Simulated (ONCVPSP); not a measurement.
Hardness and transferability of assorted potentials

Generated with ld1.x 7.5 (TM, RRKJ, ultrasoft, PAW), atompaw 4.2 or ONCVPSP 4.0.1. The cutoff is in Ry: for ld1.x and atompaw files where the sum of valence levels is converged to 10 mRy in a Bessel basis, for ONCV files where the hardest occupied wave has 1 mHa per electron of residual kinetic energy. The error is the largest all-electron minus pseudo excitation energy over each file’s own test configurations (ionisations up to +4, promotions, holes and added fractions of an electron), all of which were solved. The labels leave out finer settings (local radius, basis sizes, second energies), which also bear on the numbers. Spin-polarised tests are not counted. The rows are a selection from randomly drawn settings: files with unsolved tests, undetermined cutoffs or missed reference levels are left out.

A true bound ghost makes a file unfit for plane-wave use even where its test errors are small: the radial tests pick states by their node count and pass the ghost by.

| element | potential | cutoff (Ry) | largest error (meV) | bound ghosts |
| --- | --- | --- | --- | --- |
| P | ONCV, PBE, scalar-relativistic, rc 1.70/1.95/1.60 (spd), local smoothed, core correction yes, reference 3s2 3p3, qcut 3.4/4.4/5.4, projectors 2/2/2 | 47 | +45 | none |
| Sc | ONCV, PBE, scalar-relativistic, rc 1.65/1.60/2.40 (spd), local smoothed, core correction no, reference 3s2 3p6 3d1 4s1, qcut 6.5/10.9/5.5, projectors 2/2/2 | 34 | +389 | none |
| Ge | ONCV, LDA (Perdew-Zunger), scalar-relativistic, rc 1.90/2.00/1.80 (spd), local smoothed, core correction yes, reference 4s2 4p2, qcut 3.1/3.3/5.3, projectors 2/2/1 | 53 | -33 | d |
| Rb | ONCV, PBE, scalar-relativistic, rc 2.15/2.55/2.60 (spd), local smoothed, core correction yes, reference 4s2 4p6 5s1, qcut 4.7/6/4.3, projectors 2/2/2 | 16 | -117 | none |
| Nb | ONCV, PBEsol, scalar-relativistic, rc 2.05/1.80/1.90 (spd), local smoothed, core correction yes, reference 4s2 4p6 4d4 5s0.5 5p0.5, qcut 6.8/10.8/6.8, projectors 3/2/2 | 65 | -1.6 | none |
| Cd | ONCV, PBE, scalar-relativistic, rc 1.55/1.40/1.40 (spd), local d, core correction no, reference 4s2 4p6 4d10 5s2, qcut 6.7/11.8/13.2, projectors 2/2/0 | 83 | -8.8 | none |
| Cd | ONCV, PBEsol, scalar-relativistic, rc 0.85/0.95/1.70 (spd), local smoothed, core correction no, reference 4s2 4p6 4d10, qcut 6.9/7.7/7.7, projectors 2/2/2 | 280 | -97 | none |
| Th | ONCV, LDA (Perdew-Wang 92), scalar-relativistic, rc 2.20/2.10/2.70/2.35 (spdf), local smoothed, core correction no, reference 6s2 6p6 6d2 7s1, qcut 4.5/3.8/4/4.2, projectors 2/2/2/3 | 52 | -4.7 | f |

Q: Fill in the row for Am: ONCV, Wu-Cohen, fully relativistic, rc 1.95/2.50/4.00 (spd), local smoothed, core correction no, reference 6s2 6p6 6d1, qcut 5.3/6.1/4.2, projectors 2/3/3.

A: cutoff 24 Ry, largest error +76 meV, bound ghosts: none.

Run times: 9 timed runs behind this needed 2.8 to 16 s of wall time each (median 4.2 s), on one thread (processor not recorded).
